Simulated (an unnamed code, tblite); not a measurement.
Removing and adding an electron: `FC(F)(F)/C=C/c1ccc(/C=C/c2ccc(/C=C/c3ccc(/C=C/c4ccc(C(F)(F)F)cc4)cc3)cc2)cc1`. The state is a singlet with charge 0. Geometry: PBE-D4/def2-SVP. The unnamed code, gas phase; energy differences of separate SCF runs; the oxidised species was run as a doublet alone; the reduced species was run as a doublet alone.

```xyz
64

F    13.257    4.050    5.271
C    12.799    4.627    4.127
F    12.694    5.957    4.358
F    13.770    4.451    3.191
C    11.512    4.006    3.689
C    10.366    4.710    3.547
C     9.062    4.201    3.126
C     7.971    5.097    3.031
C     6.708    4.658    2.631
C     6.467    3.300    2.306
C     5.130    2.893    1.893
C     4.720    1.629    1.579
C     3.388    1.218    1.159
C     2.305    2.118    0.981
C     1.054    1.664    0.573
C     0.802    0.289    0.318
C    -0.527   -0.122   -0.112
C    -0.940   -1.393   -0.395
C    -2.265   -1.806   -0.833
C    -2.517   -3.179   -1.080
C    -3.768   -3.624   -1.506
C    -4.842   -2.723   -1.711
C    -6.128   -3.240   -2.161
C    -7.262   -2.523   -2.403
C    -8.547   -3.048   -2.858
C    -8.779   -4.421   -3.131
C   -10.027   -4.869   -3.565
C   -11.087   -3.959   -3.741
C   -12.450   -4.456   -4.152
F   -12.370   -5.561   -4.932
F   -13.205   -4.789   -3.073
F   -13.142   -3.516   -4.841
C   -10.880   -2.594   -3.481
C    -9.628   -2.150   -3.046
C    -4.591   -1.346   -1.462
C    -3.344   -0.902   -1.037
C     1.885   -0.611    0.497
C     3.136   -0.157    0.904
C     7.566    2.403    2.403
C     8.824    2.841    2.801
H    11.580    2.924    3.494
H    10.405    5.790    3.769
H     8.127    6.159    3.277
H     5.876    5.377    2.565
H     4.395    3.714    1.842
H     5.453    0.807    1.645
H     2.450    3.194    1.161
H     0.233    2.386    0.439
H    -1.253    0.703   -0.213
H    -0.214   -2.217   -0.293
H    -1.702   -3.905   -0.931
H    -3.930   -4.698   -1.689
H    -6.153   -4.333   -2.314
H    -7.241   -1.431   -2.248
H    -7.966   -5.150   -3.006
H   -10.186   -5.936   -3.780
H   -11.702   -1.880   -3.628
H    -9.471   -1.078   -2.847
H    -5.395   -0.610   -1.609
H    -3.196    0.173   -0.860
H     1.742   -1.686    0.312
H     3.959   -0.878    1.035
H     7.426    1.340    2.156
H     9.647    2.113    2.860
```

The xTB rows come from tblite. Single mean-field runs in def2-SVP are fitted with def2-universal-jkfit.

| level | −HOMO (eV) | vertical IE (eV) | −LUMO (eV) | vertical EA (eV) | HOMO–LUMO gap (eV) | IE − EA (eV) |
| --- | --- | --- | --- | --- | --- | --- |
| GFN1-xTB | 11.06 | 12.45 | 9.32 | 8.01 | 1.74 | 4.44 |
| GFN2-xTB | 10.10 | 11.54 | 8.37 | 7.05 | 1.73 | 4.49 |
| PBE-D4/def2-SVP | 4.99 | 6.36 | 3.26 | 2.04 | 1.73 | 4.33 |
| PBE0-D4/def2-SVP | 5.73 | 6.68 | 2.69 | 1.85 | 3.05 | 4.83 |

 Raw xTB energy differences between charge states are shifted by several eV; the methods need an empirical correction for them. Sets without diffuse functions give affinities that are too small.

Wall-clock times with 64 atoms in the input: PBE-D4/def2-SVP single point in the unnamed code (3 runs), 6 to 9 s each on one NVIDIA H100 GPU, with 2 threads; PBE0-D4/def2-SVP single point in the unnamed code (3 runs), 6.5 to 20 s each on one NVIDIA H100 GPU, with 2 threads. They ran on 2 threads of AMD EPYC 7R13, plus one NVIDIA H100 GPU. The times give a sense of scale, and aren't a controlled comparison. The hosts and some GPUs were shared, so the times are rough. The unnamed code was a development build.
